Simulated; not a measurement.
Input (HF/def2-TZVP):

Input:
```yaml
crystal:
  periodic: [false, false, false]
  atoms:
    - {symbol: In, position_ang: [0.14474588, 0.07552198, 0.26034827]}
    - {symbol: O, position_ang: [1.04721742, 0.36249829, -1.53043968]}
    - {symbol: H, position_ang: [0.45433642, 0.07253254, -2.23716014]}
    - {symbol: O, position_ang: [-1.71957524, -0.72531941, 0.09804356]}
    - {symbol: H, position_ang: [-2.16802176, -0.87054049, 0.93926404]}
basis:
  gaussian:
    orbitals: def2-TZVP
hamiltonian:
  xc: {name: HF}
magnetization: {spin_polarized: true, initial_magnetization: 1}
relax: {f_tol: 0.003, max_steps: 100}
```

Output:

```
Functional definition: HF
integrals: 0.04 GiB planned
996 factors; their error is unknown
mean field: 0.35 GiB planned
mean field evaluation 1: about -9250.0829 eV, gradient 4.0e1 eV
mean field evaluation 2: about -9252.4390 eV, gradient 3.5e1 eV
mean field evaluation 4: about -9256.5024 eV, gradient 9.6e-1 eV
mean field evaluation 8: about -9256.5264 eV, gradient 1.5e-1 eV
mean field evaluation 16: about -9250.3350 eV, gradient 4.0e1 eV
mean field -9256.76365740 eV, -340.1797899495 hartree, gradient 1.7e-5 eV, S^2 0.762620; 0 other end points of the search recorded, 0 dependent functions left out
the calculation of the forces begins
reference -9256.76365740 eV, -340.1797899495 hartree; 20, 19 occupied and 104, 105 virtual orbitals, 996 factors
relax step   1: F+E_penalty+E_count = -9256.76365740 eV  Δ(F+E_penalty+E_count) = +0.000e0 eV  max|allowed force component| = 1.393e0 eV/Å  Δτ_max = 0.0000 Å  (59 SCF iters, accepted)
these checks for a lower state are left out or cut short: starts, cluster_reference, orbital_swaps, neighbouring_geometries, increment
integrals: 0.04 GiB planned
996 factors; their error is unknown
mean field: 0.35 GiB planned
mean field evaluation 32: about -9256.8508 eV, gradient 2.0e-5 eV
mean field -9256.85081455 eV, -340.1829929159 hartree, gradient 2.0e-5 eV, S^2 0.759197; 0 other end points of the search recorded, 0 dependent functions left out
the calculation of the forces begins
reference -9256.85081455 eV, -340.1829929159 hartree; 20, 19 occupied and 104, 105 virtual orbitals, 996 factors
relax step   2: F+E_penalty+E_count = -9256.85081455 eV  Δ(F+E_penalty+E_count) = -8.716e-2 eV  max|allowed force component| = 3.942e-1 eV/Å  Δτ_max = 0.0672 Å  (43 SCF iters, accepted)
these checks for a lower state are left out or cut short: starts, cluster_reference, orbital_swaps, neighbouring_geometries, increment
integrals: 0.04 GiB planned
996 factors; their error is unknown
mean field: 0.35 GiB planned
mean field -9256.85916136 eV, -340.1832996555 hartree, gradient 2.6e-5 eV, S^2 0.758910; 0 other end points of the search recorded, 0 dependent functions left out
the calculation of the forces begins
reference -9256.85916136 eV, -340.1832996555 hartree; 20, 19 occupied and 104, 105 virtual orbitals, 996 factors
relax step   3: F+E_penalty+E_count = -9256.85916136 eV  Δ(F+E_penalty+E_count) = -8.347e-3 eV  max|allowed force component| = 5.766e-2 eV/Å  Δτ_max = 0.0200 Å  (43 SCF iters, accepted)
these checks for a lower state are left out or cut short: starts, cluster_reference, orbital_swaps, neighbouring_geometries, increment
integrals: 0.04 GiB planned
996 factors; their error is unknown
mean field: 0.35 GiB planned
mean field -9256.86018971 eV, -340.1833374468 hartree, gradient 2.6e-5 eV, S^2 0.758779; 0 other end points of the search recorded, 0 dependent functions left out
the calculation of the forces begins
reference -9256.86018971 eV, -340.1833374468 hartree; 20, 19 occupied and 104, 105 virtual orbitals, 996 factors
relax step   4: F+E_penalty+E_count = -9256.86018971 eV  Δ(F+E_penalty+E_count) = -1.028e-3 eV  max|allowed force component| = 1.887e-2 eV/Å  Δτ_max = 0.0151 Å  (44 SCF iters, accepted)
these checks for a lower state are left out or cut short: starts, cluster_reference, orbital_swaps, neighbouring_geometries, increment
integrals: 0.04 GiB planned
996 factors; their error is unknown
mean field: 0.35 GiB planned
mean field -9256.86020715 eV, -340.1833380876 hartree, gradient 2.6e-5 eV, S^2 0.758777; 0 other end points of the search recorded, 0 dependent functions left out
the calculation of the forces begins
reference -9256.86020715 eV, -340.1833380876 hartree; 20, 19 occupied and 104, 105 virtual orbitals, 996 factors
relax step   5: F+E_penalty+E_count = -9256.86020715 eV  Δ(F+E_penalty+E_count) = -1.744e-5 eV  max|allowed force component| = 2.530e-3 eV/Å  Δτ_max = 0.0025 Å  (45 SCF iters, accepted)
integrals: 0.04 GiB planned
996 factors; their error is unknown
mean field: 0.35 GiB planned
mean field evaluation 64: about -9256.6166 eV, gradient 5.5e-1 eV
mean field -9256.86020715 eV, -340.1833380876 hartree, gradient 2.6e-5 eV, S^2 0.758777; 1 other end points of the search recorded, 0 dependent functions left out
the calculation of the forces begins
reference -9256.86020715 eV, -340.1833380876 hartree; 20, 19 occupied and 104, 105 virtual orbitals, 996 factors
Total energy: -9256.86020715 eV, -340.1833380876 hartree
Atom 0 at     0.150118     0.078320     0.269920 Å, force     0.000107     0.000182     0.002530 eV/Å
Atom 1 at     0.977966     0.334524    -1.503553 Å, force     0.000564     0.000285     0.000834 eV/Å
Atom 2 at     0.469460     0.078060    -2.253824 Å, force    -0.000886    -0.000509    -0.002458 eV/Å
Atom 3 at    -1.666359    -0.701407     0.122226 Å, force     0.000488     0.000099    -0.002009 eV/Å
Atom 4 at    -2.172482    -0.874804     0.895287 Å, force    -0.000274    -0.000057     0.001103 eV/Å
Dipole moment:    -0.062097     0.003263     0.550386 e Å
```

It need not be the lowest isomer of its formula.
